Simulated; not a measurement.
Species: the fermium ion Fm62+. Configuration: [Kr] 4d2 (the NIST ground configuration).

All-electron calculation, scalar-relativistic Kohn-Sham, r2SCAN, spin-polarised, spherical densities, finite nucleus; open shells are filled with parallel spins first (spin-orbit coupling, left out, can overturn this in heavy ions); meta-GGA in the generalised Kohn-Sham scheme; Fermi nuclear charge, rms radius 5.89 fm (estimated from 0.836 A^(1/3) + 0.57 fm). Program: a radial shooting solver on a logarithmic mesh with Libxc functionals.

Energy parts (hartree):
| part | energy |
|---|---|
| total | -31510.1903 |
| kinetic | 39177.6924 |
| electron-nucleus | -75712.3524 |
| Hartree | 5422.2279 |
| exchange-correlation | -397.7583 |

Orbitals (lengths in bohr, moments of r in powers of bohr):
1s up: occ. 1; eigenvalue (hartree) -5380.592; <r^2> 0.0002050; <1/r> 143.7; <r^4> 1.240e-07
1s down: occ. 1; eigenvalue (hartree) -5380.592; <r^2> 0.0002050; <1/r> 143.7; <r^4> 1.240e-07
2s up: occ. 1; eigenvalue (hartree) -1150.482; <r^2> 0.003020; <1/r> 34.00; <r^4> 0.00001616
2s down: occ. 1; eigenvalue (hartree) -1150.290; <r^2> 0.003020; <1/r> 34.00; <r^4> 0.00001616
2p up: occ. 3; eigenvalue (hartree) -951.3225; <r^2> 0.002837; <1/r> 26.94; <r^4> 0.00001615
2p down: occ. 3; eigenvalue (hartree) -951.1554; <r^2> 0.002836; <1/r> 26.94; <r^4> 0.00001614
3s up: occ. 1; eigenvalue (hartree) -394.1368; <r^2> 0.01893; <1/r> 12.59; <r^4> 0.0005380
3s down: occ. 1; eigenvalue (hartree) -394.0778; <r^2> 0.01892; <1/r> 12.59; <r^4> 0.0005374
3p up: occ. 3; eigenvalue (hartree) -339.1353; <r^2> 0.02083; <1/r> 10.65; <r^4> 0.0006720
3p down: occ. 3; eigenvalue (hartree) -339.0623; <r^2> 0.02082; <1/r> 10.65; <r^4> 0.0006707
3d up: occ. 5; eigenvalue (hartree) -298.7892; <r^2> 0.01730; <1/r> 9.758; <r^4> 0.0005099
3d down: occ. 5; eigenvalue (hartree) -298.6411; <r^2> 0.01730; <1/r> 9.757; <r^4> 0.0005093
4s up: occ. 1; eigenvalue (hartree) -186.1333; <r^2> 0.07488; <1/r> 6.016; <r^4> 0.007782
4s down: occ. 1; eigenvalue (hartree) -185.6654; <r^2> 0.07492; <1/r> 6.015; <r^4> 0.007794
4p up: occ. 3; eigenvalue (hartree) -165.9724; <r^2> 0.08448; <1/r> 5.303; <r^4> 0.01001
4p down: occ. 3; eigenvalue (hartree) -165.5127; <r^2> 0.08456; <1/r> 5.299; <r^4> 0.01003
4d up: occ. 2; eigenvalue (hartree) -149.7832; <r^2> 0.08394; <1/r> 4.910; <r^4> 0.01022
4d down: occ. 0; eigenvalue (hartree) -149.3150; <r^2> 0.08398; <1/r> 4.911; <r^4> 0.01023
5s up: occ. 0; eigenvalue (hartree) -106.9430; <r^2> 0.2146; <1/r> 3.492; <r^4> 0.06170
5s down: occ. 0; eigenvalue (hartree) -106.5416; <r^2> 0.2146; <1/r> 3.500; <r^4> 0.06181
5p up: occ. 0; eigenvalue (hartree) -97.67013; <r^2> 0.2420; <1/r> 3.147; <r^4> 0.07884
5p down: occ. 0; eigenvalue (hartree) -97.23191; <r^2> 0.2424; <1/r> 3.151; <r^4> 0.07925

The highest occupied level is 4d up at -4075.8 eV. For comparison, the ionisation energy in NIST's Atomic Spectra Database is 4160 eV (theoretical). In exact Kohn-Sham theory the highest level is minus the ionisation energy, but local and semilocal functionals leave it too shallow, through self-interaction and a potential that decays too fast; potentials with the right tail come closer. Summed over all electrons, <r^2> = 1.184 bohr^2, which gives a Langevin (diamagnetic) susceptibility term of -0.938 x 10^-6 cm^3/mol. The spin density at the nucleus is -121.6 e/bohr^3 (1s -9.5, 2s -211.6, 3s 87.4, 4s 12.0). The density falls to 0.001 e/bohr^3 at r = 0.74 bohr. The electron density at the nucleus is 1.368e+07 e/bohr^3 (large components only).

Cost: the calculation behind this took 0.18 s of wall time on one thread (processor not recorded).
